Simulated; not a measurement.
```yaml
crystal:
  periodic: [false, false, false]
  atoms:
    - {symbol: O, position_ang: [-0.307638, 0.006453, 2.457376]}
    - {symbol: Si, position_ang: [-0.865615, 0.333840, 0.968709]}
    - {symbol: Br, position_ang: [-0.411056, 2.449417, 0.438963]}
    - {symbol: O, position_ang: [-0.196780, -0.604512, -0.163980]}
    - {symbol: Si, position_ang: [0.699084, -0.638268, -1.543278]}
    - {symbol: H, position_ang: [0.591389, 0.249151, 2.685099]}
    - {symbol: H, position_ang: [-2.319730, 0.138789, 1.008653]}
    - {symbol: H, position_ang: [2.067090, -0.131065, -1.269467]}
    - {symbol: H, position_ang: [0.058468, 0.194688, -2.590200]}
    - {symbol: H, position_ang: [0.767885, -2.049692, -1.988874]}
basis:
  gaussian: {orbitals: aug-cc-pVDZ, fitting: {mean_field: cc-pVTZ-jkfit}}
magnetization: {spin_polarized: true, initial_magnetization: 8}
hamiltonian: {xc: {name: B3LYP}, dispersion: d3bjatm}
output: {forces: true}
```

```sh
$ dft run in.yaml --threads 4 --pin off --events-out ev --progress --plain --max-ram 10444MiB
```

Output, abridged:

```
Functional definition: B3LYP
757 factors; integrals over basis functions are off by at most 2.7e-1 eV
mean field evaluation 1: about -89924.7617 eV, gradient 6.8e1 eV
mean field evaluation 2: about -89409.3915 eV, gradient 2.7e2 eV
mean field evaluation 4: about -89936.7231 eV, gradient 5.5e1 eV
mean field evaluation 8: about -89952.7516 eV, gradient 6.5e0 eV
mean field evaluation 16: about -89953.2497 eV, gradient 1.8e-1 eV
mean field evaluation 32: about -89953.2549 eV, gradient 3.5e-3 eV
mean field -89953.25485590 eV, -3305.7211434482 hartree, gradient 4.2e-7 eV, S^2 20.017022; 10 other end points of the search recorded, 0 dependent functions left out
reference -89953.25510016 eV, -3305.7211524246 hartree; 46, 38 occupied and 135, 143 virtual orbitals, 757 factors
Total energy: -89953.73466738 eV, -3305.7387761951 hartree
Atom 0 at    -0.307638     0.006453     2.457376 Å, force    -1.834070    -2.241874     4.561167 eV/Å
Atom 1 at    -0.865615     0.333840     0.968709 Å, force    -4.088760    -1.136297    -0.251313 eV/Å
Atom 2 at    -0.411056     2.449417     0.438963 Å, force     1.346902     6.781738    -1.357871 eV/Å
Atom 3 at    -0.196780    -0.604512    -0.163980 Å, force     0.984316    -2.886963    -1.439158 eV/Å
Atom 4 at     0.699084    -0.638268    -1.543278 Å, force     0.648585     1.254411    -0.316278 eV/Å
Atom 5 at     0.591389     0.249151     2.685099 Å, force     3.702080     0.868740     0.868678 eV/Å
Atom 6 at    -2.319730     0.138789     1.008653 Å, force    -1.399888    -0.661644     0.079635 eV/Å
Atom 7 at     2.067090    -0.131065    -1.269467 Å, force     1.231397     0.593117     0.435839 eV/Å
Atom 8 at     0.058468     0.194688    -2.590200 Å, force    -1.015766     1.719946    -1.450241 eV/Å
Atom 9 at     0.767885    -2.049692    -1.988874 Å, force     0.425202    -4.291175    -1.130457 eV/Å
Dipole moment:    -0.561933     0.026804    -0.049648 e Å
```

(1) Something in this input is off. What?

Results:

(1) The spin is set far too high for this molecule. The run converged. The result belongs to that input, not to the molecule as meant.

B3LYP here is the variant with VWN-RPA as its local correlation; programs differ in this.
